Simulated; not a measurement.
The numbers below are computed, except where a source is named.
The gold ion Au+, configuration [Xe] 4f14 5d10.

Code: a radial shooting solver on a logarithmic mesh with Libxc functionals. Model: scalar-relativistic Kohn-Sham, PBE, spin-polarised, spherical densities, point nucleus.

Energy parts (eV):
total: -517329.95
kinetic: 578990.91
electron-nucleus: -1286792.09
Hartree: 200324.00
exchange-correlation: -9852.78

Orbitals (lengths in bohr, moments of r in powers of bohr; r(max) is where P^2 peaks):
orbital	occ.	eigenvalue (eV)	<r^4>	r(max)	<r^2>	<1/r>
1s	2	-80797.10	4.241e-07	0.01041	0.0003929	95.83
2s	2	-14262.36	0.00006219	0.06016	0.005992	22.46
2p	6	-12328.87	0.00005052	0.04981	0.005047	19.97
3s	2	-3372.725	0.002249	0.1696	0.03864	8.326
3p	6	-2812.030	0.002474	0.1690	0.03974	7.592
3d	10	-2213.741	0.001902	0.1376	0.03292	7.145
4s	2	-738.6783	0.05042	0.3826	0.1869	3.568
4p	6	-554.8677	0.06750	0.4028	0.2136	3.221
4d	10	-334.3552	0.09351	0.4103	0.2428	2.886
5s	2	-116.8783	1.358	0.8480	0.9654	1.459
4f	14	-89.5817	0.1877	0.3756	0.3016	2.462
5p	6	-68.3440	2.593	0.9534	1.305	1.236
5d	10	-15.3283	16.92	1.215	2.959	0.8394

The highest occupied level is 5d at -15.328 eV. For comparison, the ionisation energy in NIST's Atomic Spectra Database is 20.20 eV (measured). In exact Kohn-Sham theory the highest level is minus the ionisation energy, but local and semilocal functionals leave it too shallow, through self-interaction and a potential that decays too fast; potentials with the right tail come closer. Summed over all electrons, <r^2> = 48.34 bohr^2, which gives a Langevin (diamagnetic) susceptibility term of -38.3 x 10^-6 cm^3/mol. The density falls to 0.001 e/bohr^3 at r = 3.78 bohr.

Timing: the run behind this took 0.31 s of wall time on one thread (processor not recorded).
